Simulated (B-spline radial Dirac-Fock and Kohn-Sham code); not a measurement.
**Lβ1 (L2-M4) energies across the elements Cm to Sg**

Calculated with a radial finite-basis atomic code, using multi-electron Dirac-Fock with separately optimised hole states, Breit and Lamb-shift corrections added in first order. Free neutral atoms. No correlation.

| Z | element | energy (eV) | wavelength (Å) |
| --- | --- | --- | --- |
| 96 | Cm | 19425.1 | 0.63827 |
| 97 | Bk | 20015.4 | 0.61944 |
| 98 | Cf | 20621.8 | 0.60123 |
| 99 | Es | 21245.3 | 0.58358 |
| 100 | Fm | 21886.6 | 0.56648 |
| 101 | Md | 22546.5 | 0.54991 |
| 102 | No | 23225.7 | 0.53382 |
| 103 | Lr | 23924.5 | 0.51823 |
| 104 | Rf | 24644.3 | 0.50310 |
| 105 | Db | 25386.0 | 0.48840 |
| 106 | Sg | 26150.6 | 0.47412 |

Question: How well does Moseley's law, √E linear in Z, describe these energies?

Answer: A straight-line fit gives √(E/eV) = 2.2322·(Z − 33.66). The slope squared is 0.3662 Ry, against 0.1389 Ry for a hydrogen-like ion. The residuals, fit less computed, are Cm -62.7, Bk -26.9, Cf +2.9, Es +25.6, Fm +40.4, Md +46.6, No +43.4, Lr +30.6, Rf +6.8, Db -29.0, Sg -77.8 eV.
